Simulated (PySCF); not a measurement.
Finite-field polarisability of Si (silicon, neutral)

[Ne] 3s2 3p2, high-spin 3P determinant. All numbers are calculated (PySCF 2.14, the non-relativistic Hamiltonian (point nucleus), in aug-cc-pV(D+d)Z (5s4p3d, 32 functions)). Frozen: [Ne]. Energy changes in a uniform field (μhartree):

```tsv
axis	F (au)	HF	MP2	CCSD	CCSD(T)
x	0.0025	-98.694	-95.730	-93.666	-93.866
x	0.005	-394.796	-382.941	-374.689	-375.489
y	0.0022	-97.181	-94.977	-93.321	-93.569
y	0.0044	-389.040	-380.229	-373.612	-374.606
```

By symmetry the remaining axis equals y.

Derive α along x at CCSD(T) from the two fields.

With ΔE = −αF²/2 − γF⁴/24, α = −(16 ΔE(F) − ΔE(2F))/(6F²) = 30.04 bohr³.

And the mean polarisability at each level?

The components xx, yy, zz at CCSD(T) are 30.04, 38.65, 38.65, the third axis being equal by symmetry to one of the two computed. Means: HF 37.29, MP2 36.37, CCSD 35.69, CCSD(T) 35.78 bohr³. Reference: 37.3 ± 0.7 bohr³ (recommended; Schwerdtfeger and Nagle, table of static dipole polarizabilities (2023 update)).
